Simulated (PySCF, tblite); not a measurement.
Isomers of C2H6ClSi4 (doublet state), one GFN2-xTB conformer each. Single-point energies are computed at B3LYP/pcH-1 (PySCF, gas phase, no added dispersion term), electronic only. GFN2-xTB treats the open shell by occupation alone, and not every SCF solution was tested for stability.

Problem. Rank them by B3LYP/pcH-1 energy, lowest first (kJ/mol).
A. `C#C[Si@@H]1[SiH2][SiH][Si@H]1Cl` [radical]
B. `C#C[Si@H]1[SiH2][SiH2][Si]1Cl` [radical]
C. `C#C[Si]1[SiH2][SiH2][Si@H]1Cl` [radical]
D. `[CH:1]#[C:2][Si@@H:3]1[SiH:4][SiH2:5][Si@H:6]1[Cl:7]` (doublet state) with C2–Si3–Si4–Si5 -105°, Si3–Si4–Si5–Si6 -7°, Si4–Si5–Si6–Cl7 -107°, C2–Si3–Si6–Si5 112°

Solution. C (0.0), B (3.2), D (6.9), A (7.5).

Neighbours under 21 kJ/mol apart (C#C[Si]1[SiH2][SiH2][Si@H]1Cl and C#C[Si@H]1[SiH2][SiH2][Si]1Cl; C#C[Si@H]1[SiH2][SiH2][Si]1Cl and C#C[Si@@H]1[SiH][SiH2][Si@H]1Cl; C#C[Si@@H]1[SiH][SiH2][Si@H]1Cl and C#C[Si@@H]1[SiH2][SiH][Si@H]1Cl) can change places with a better method, another conformer or zero-point energy. GFN2-xTB itself gives, in the same order: 0.0, 2.2, 13.3, 15.4. Both levels put the same isomer lowest; measured from each level's own lowest isomer, the values differ by up to 7.9 kJ/mol (C#C[Si@@H]1[SiH2][SiH][Si@H]1Cl: 15.4 against 7.5).

Problem. What happens when harmonic zero-point energies from GFN2-xTB frequencies are added?

Solution. 
```json
{"SMILES": "C#C[Si]1[SiH2][SiH2][Si@H]1Cl", "ZPE (kJ/mol)": "159.5", "electronic (kJ/mol)": "0.0", "with ZPE (kJ/mol)": "0.0"}
{"SMILES": "C#C[Si@H]1[SiH2][SiH2][Si]1Cl", "ZPE (kJ/mol)": "159.7", "electronic (kJ/mol)": "3.2", "with ZPE (kJ/mol)": "3.4"}
{"SMILES": "C#C[Si@@H]1[SiH][SiH2][Si@H]1Cl", "ZPE (kJ/mol)": "158.1", "electronic (kJ/mol)": "6.9", "with ZPE (kJ/mol)": "5.6"}
{"SMILES": "C#C[Si@@H]1[SiH2][SiH][Si@H]1Cl", "ZPE (kJ/mol)": "157.4", "electronic (kJ/mol)": "7.5", "with ZPE (kJ/mol)": "5.5"}
```

The zero-point energies span 2.3 kJ/mol. The lowest isomer stays, but the order above it changes.

Problem. As an exercise, what shares would exp(−E/RT) give at 2000 K from these electronic energies alone (no entropy, no degeneracies)?

Solution. RT = 16.629 kJ/mol: C#C[Si]1[SiH2][SiH2][Si@H]1Cl 32.1 %, C#C[Si@H]1[SiH2][SiH2][Si]1Cl 26.5 %, C#C[Si@@H]1[SiH][SiH2][Si@H]1Cl 21.1 %, C#C[Si@@H]1[SiH2][SiH][Si@H]1Cl 20.4 %.

Wall-clock times with 13 atoms in the input: PySCF (4 runs), 92 s to 3.9 min each. They ran on one thread of various Arm Neoverse and Intel Xeon processors. The times give a sense of scale. The hosts were shared with other jobs.
